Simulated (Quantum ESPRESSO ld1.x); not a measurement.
The numbers below are computed, except where a source is named.
Species: Ac27+. Configuration: [Kr] 4d10 4f14 5s2. Code: ld1.x of Quantum ESPRESSO 7.5. Model: scalar-relativistic Kohn-Sham, LDA (Slater exchange, VWN5 correlation), spin-polarised, spherical densities, point nucleus.

Normalised radial functions P(r) = r R(r), r in bohr:

```
   r/bohr * 4p, o 4d, + 4f (the largest magnitude, 1.91, reaches the edge; | marks zero, & curves that meet)
0.0007284                             &
0.0009485                             &
 0.001225                             &
 0.001595                             &
 0.002061                             &
 0.002683                             &*
 0.003466                             &*
 0.004514                             &*
 0.005831                             & *
 0.007532                             &  *
 0.009807                             &    *
  0.01267                             +o    *
   0.0165                             +o      *
  0.02131                             + o       *
  0.02775                             +  o        *
  0.03584                             +    o     *
  0.04667                             |+      *o
  0.06029                             | &         o
  0.07788                      *      |   +          o
   0.1014              *              |      +       o
    0.131             *               |          &
   0.1706                       *     o                +
   0.2203                o            |          *          +
   0.2869     o                       |                        &
   0.3706   o                         |                      +   *
   0.4826          o                  |                +*
   0.6234                   o         |       * +
   0.8052                          o  | * +
    1.049                            o*+
    1.354                             &
    1.764                             &
```

4p: eigenvalue -1616.0 eV, 2 radial nodes at r = 0.0632, 0.187 bohr, <r> = 0.359 bohr, 90 % of the charge inside 0.517 bohr. 4d: eigenvalue -1309.4 eV, 1 radial node at r = 0.171 bohr, <r> = 0.370 bohr, 90 % of the charge inside 0.547 bohr. 4f: eigenvalue -980.34 eV, 0 radial nodes, <r> = 0.364 bohr, 90 % of the charge inside 0.560 bohr.

Run time: the run behind this took 0.81 s of wall time on one thread (processor not recorded).
